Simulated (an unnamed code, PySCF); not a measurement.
Constitutional and geometric isomers with formula CH10Si3. Gas-phase values, no solvent. Strings in code marks are SMILES.

Quantity: electronic energy of isomers of CH10Si3 relative to `C[SiH2][SiH2][SiH3]`, in eV.

Level 1: B3LYP-D3(BJ)/def2-TZVP (PySCF)
Level 2: LDA/cc-pVTZ // B3LYP-D3(BJ)/def2-TZVP (unnamed code)
Level 3: r2SCAN0/cc-pVTZ // B3LYP-D3(BJ)/def2-TZVP (unnamed code)
Level 4: frozen-core MP2/6-31G* // B3LYP-D3(BJ)/def2-TZVP (PySCF)

| species | level 2 | level 3 | level 4 |
|---|---|---|---|
| `[SiH3]C[SiH2][SiH3]` | 0.187 | 0.143 | 0.091 |
| `C[SiH]([SiH3])[SiH3]` | 0.030 | 0.032 | 0.020 |
| `[SiH3]C([SiH3])[SiH3]` | 0.237 | 0.124 | -0.004 |

**Question.** What does level 1 give for each, and how far do the other levels lie from it on average?

**Answer.** 
- `[SiH3]C[SiH2][SiH3]`: 0.080
- `C[SiH]([SiH3])[SiH3]`: 0.024
- `[SiH3]C([SiH3])[SiH3]`: 0.013
Mean absolute difference from level 1, which has limits of its own: level 2 0.112 eV, level 3 0.061 eV, level 4 0.010 eV.
